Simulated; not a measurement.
Reactions of GeH6OSi, SMILES `[OH][GeH2][SiH3]`.

Calculated with an electronic-structure code (gas phase, PBE0-D4/def2-TZVP geometries, no zero-point term in ΔE). CBS: MP2 limit from def2 TZ/QZ plus the TZ coupled-cluster correction, frozen cores. This one scheme is used for every species. DFT in def2-TZVPP. For Ga, Ge, Se outer-core shells are correlated without core-valence functions, which leaves a few kJ/mol of doubt a bond. Scalar relativity is left out up to krypton. Each species was taken in one conformer, which may not be the lowest.

```json
{"reaction": "`[OH][GeH2][SiH3]` + `[NH2][GaH][SiH3]` → `[SiH3][NH][GaH][SiH3]` + `[OH][GeH3]`", "CCSD/CBS(def2) (kJ/mol)": "-43", "r2SCAN-D4 (kJ/mol)": "-35", "MP2/CBS(def2) (kJ/mol)": "-48", "PBE-D4 (kJ/mol)": "-24"}
{"reaction": "`[OH][GeH2][SiH3]` + `C=O` → `O=[CH][GeH2][SiH3]` + H₂O", "CCSD/CBS(def2) (kJ/mol)": "35", "r2SCAN-D4 (kJ/mol)": "31", "MP2/CBS(def2) (kJ/mol)": "33", "PBE-D4 (kJ/mol)": "24"}
{"reaction": "`[OH][GeH2][SiH3]` + NH₃ → `[NH2][GeH2][OH]` + SiH₄", "CCSD/CBS(def2) (kJ/mol)": "-2", "r2SCAN-D4 (kJ/mol)": "5", "MP2/CBS(def2) (kJ/mol)": "-5", "PBE-D4 (kJ/mol)": "15"}
{"reaction": "`[OH][GeH2][SiH3]` + `C[SeH]` → `C[Se][GeH2][OH]` + SiH₄", "CCSD/CBS(def2) (kJ/mol)": "-59", "r2SCAN-D4 (kJ/mol)": "-59", "MP2/CBS(def2) (kJ/mol)": "-69", "PBE-D4 (kJ/mol)": "-53"}
{"reaction": "`[OH][GeH2][SiH3]` + `OC(S)S` → `OC(S)S[SiH3]` + `[OH][GeH3]`", "CCSD/CBS(def2) (kJ/mol)": "-45", "r2SCAN-D4 (kJ/mol)": "-44", "MP2/CBS(def2) (kJ/mol)": "-55", "PBE-D4 (kJ/mol)": "-37"}
{"reaction": "`[OH][GeH2][SiH3]` + HCl → `[SiH3][GeH2][Cl]` + H₂O", "CCSD/CBS(def2) (kJ/mol)": "-59", "r2SCAN-D4 (kJ/mol)": "-56", "MP2/CBS(def2) (kJ/mol)": "-62", "PBE-D4 (kJ/mol)": "-58"}
{"reaction": "`[OH][GeH2][SiH3]` + H₂S → `[SiH3][GeH2][SH]` + H₂O", "CCSD/CBS(def2) (kJ/mol)": "-32", "r2SCAN-D4 (kJ/mol)": "-29", "MP2/CBS(def2) (kJ/mol)": "-37", "PBE-D4 (kJ/mol)": "-34"}
{"reaction": "`[OH][GeH2][SiH3]` + H₂Se → `[OH][GeH2][SeH]` + SiH₄", "CCSD/CBS(def2) (kJ/mol)": "-58", "r2SCAN-D4 (kJ/mol)": "-57", "MP2/CBS(def2) (kJ/mol)": "-66", "PBE-D4 (kJ/mol)": "-51"}
{"reaction": "`[OH][GeH2][SiH3]` → `[OH][GeH]` + SiH₄", "CCSD/CBS(def2) (kJ/mol)": "107", "r2SCAN-D4 (kJ/mol)": "121", "MP2/CBS(def2) (kJ/mol)": "117", "PBE-D4 (kJ/mol)": "109"}
{"reaction": "`[OH][GeH2][SiH3]` → `[OH][GeH3]` + `[SiH2]`", "CCSD/CBS(def2) (kJ/mol)": "244", "r2SCAN-D4 (kJ/mol)": "272", "MP2/CBS(def2) (kJ/mol)": "265", "PBE-D4 (kJ/mol)": "262"}
```

Give the CCSD(T)/CBS values in the same order. (An estimate is asked.)

Computed: -42, 32, 0, -60, -46, -59, -33, -58, 109, 249 kJ/mol.

Largest T1 diagnostic: 0.016, for `[OH][GeH]`.

Wall-clock times of runs on species here (2 to 12 atoms): PBE-D4/def2-TZVPP single point (22 runs), 0.2 to 5.5 s each; PBE0-D4/def2-TZVPP single point (22 runs), 0.2 to 6.5 s each; r2SCAN-D4/def2-TZVPP single point (22 runs), 0.45 to 11 s each; PBE0-D4/def2-TZVP vibrational analysis (18 runs), 0.8 s to 3.4 min each; PBE0-D4/def2-TZVP relaxation (22 runs), 0.6 s to 3.8 min each; CCSD(T)/def2-TZVPP single point (22 runs), 0.25 s to 4.5 min each. They ran on 2 to 4 threads of various AMD EPYC, Arm Neoverse and Intel Xeon processors (where recorded). Some hosts were shared, and the program was a development build.
